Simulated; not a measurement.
A set of 12 reactions (ligand exchange), with CCSD(T)/CBS values in kJ/mol:

```json
{"reaction": "`O[SiH](F)O[SiH2]F` + CH₃OH → `CO[SiH2]O[SiH](O)F` + H–F", "ΔE": "33.2"}
{"reaction": "`[OH][GeH2][CH2][SiH3]` + `N[SiH3]` → `[OH][GeH2][NH][SiH3]` + `C[SiH3]`", "ΔE": "-32.9"}
{"reaction": "`C[CH2][Cd][CH3]` + `CC(C)(C)O` → `[CH3][Cd][O]C(C)(C)C` + `CC`", "ΔE": "-56.8"}
{"reaction": "`B[CH2][GeH2][CH3]` + `COCN` → `BNCOC` + `[CH3][GeH2][CH3]`", "ΔE": "-120.0"}
{"reaction": "`BO[SiH](C)Br` + `[SH][GeH3]` → `B[S][GeH3]` + `C[SiH](O)Br`", "ΔE": "39.4"}
{"reaction": "`[F][Ga]([F])[SiH3]` + `NCF` → `FCN[SiH3]` + `[F][GaH][F]`", "ΔE": "-8.5"}
{"reaction": "`NC#C[TeH]` + PH₃ → `P[TeH]` + `C#CN`", "ΔE": "-49.6"}
{"reaction": "`F[Si](F)(F)[SiH](Cl)Cl` + HI → `Cl[SiH](Cl)I` + `F[SiH](F)F`", "ΔE": "-107.5"}
{"reaction": "`NCB1C=N1` + NH₃ → `NB1C=N1` + CH₃NH₂", "ΔE": "-92.0"}
{"reaction": "`[CH3][Ga]([SiH3])[GeH]([CH3])[SiH3]` + H₂S → `[CH3][GeH]([SiH3])[SH]` + `[CH3][GaH][SiH3]`", "ΔE": "0.5"}
{"reaction": "`O=C=N[SiH2]Cl` + `C=CN[SiH2]Cl` → `C=CN([SiH2]Cl)[SiH2]Cl` + `N=C=O`", "ΔE": "34.9"}
{"reaction": "`[NH2][In]([Cl])[O][SiH3]` + NH₃ → `[NH2][In]([NH2])[Cl]` + `O[SiH3]`", "ΔE": "37.2"}
```

Computed with an electronic-structure code on PBE0-D4/def2-TZVP structures; ΔE is electronic, products minus reactants. CCSD(T)/CBS is the MP2 limit (def2-TZVPP, def2-QZVPP) plus CCSD(T) − MP2 in def2-TZVPP, frozen cores. This one scheme is used for every species. Functionals use def2-TZVPP. B3LYP here is the variant with VWN-RPA as its local correlation; programs differ in this. def2 core potentials past Kr. For Br, Cd, Ga, Ge, I, In, Te outer-core shells are correlated without core-valence functions, which leaves a few kJ/mol of doubt a bond. Scalar relativity is left out up to krypton. One conformer a species, not always the lowest.

Problem. Give the mean, mean absolute and largest difference (level minus CCSD(T)/CBS, kJ/mol) for: PBE-D4, PBE0-D4, B3LYP-D4, ωB97M-V, B2PLYP, r2SCAN, PBE0, MP2/def2-TZVPP, SCS-MP2/def2-TZVPP, CCSD/def2-TZVPP, CCSD(T)/def2-TZVPP, HF/def2-QZVPP, MP2/def2-QZVPP, HF/CBS(def2). (An estimate is asked.)

Solution. The calculation gave: 
```
             level  mean  mean absolute  largest
            PBE-D4   2.7            5.4     20.3
           PBE0-D4   1.9            4.0     13.7
          B3LYP-D4   0.8            4.3     14.8
           ωB97M-V   0.0            2.7     -6.7
            B2PLYP   0.4            5.1     12.2
            r2SCAN   0.8            4.3      8.3
              PBE0   2.5            6.2     12.5
    MP2/def2-TZVPP  -1.6            3.5    -10.1
SCS-MP2/def2-TZVPP  -0.8            4.4    -11.3
   CCSD/def2-TZVPP   1.4            3.8      8.5
CCSD(T)/def2-TZVPP   1.0            2.4      8.9
     HF/def2-QZVPP  -0.1           13.5     32.2
    MP2/def2-QZVPP  -2.2            3.1    -14.3
      HF/CBS(def2)  -0.1           13.7     32.2
```

The largest T1 diagnostic in the set is 0.018, for `N=C=O` (customary mark 0.02).

CCSD(T)/CBS is a level of theory with its own doubt, and the functionals carry their triple-zeta basis error, so these figures describe this set and don't rank the functionals.

Wall-clock times of runs on species here (2 to 19 atoms): PBE0-D4/def2-TZVPP single point (47 runs), 0.15 to 10 s each on 2 to 4 threads, plus one NVIDIA H100 GPU for 5 of the runs; B3LYP-D4/def2-TZVPP single point (47 runs), 0.25 to 15 s each on 2 to 4 threads, plus one NVIDIA H100 GPU for 5 of the runs; wB97M-V/def2-TZVPP single point (47 runs), 0.55 to 24 s each on 2 to 4 threads, plus one NVIDIA H100 GPU for 5 of the runs; MP2/def2-QZVPP single point (32 runs), 3.2 to 55 s each on 2 to 4 threads, plus one NVIDIA H100 GPU for 5 of the runs; CCSD(T)/def2-TZVPP single point (47 runs), 0.25 s to 17 min each on 2 to 4 threads, plus one NVIDIA H100 GPU for 8 of the runs; PBE0-D4/def2-TZVP vibrational analysis (36 runs), 1.2 s to 5.9 min each on 2 to 4 threads, plus one NVIDIA H100 GPU for 2 of the runs. They ran on various AMD EPYC, Arm Neoverse and Intel Xeon processors (where recorded). Some hosts and some GPUs were shared, so the times are rough. The program was a development build.
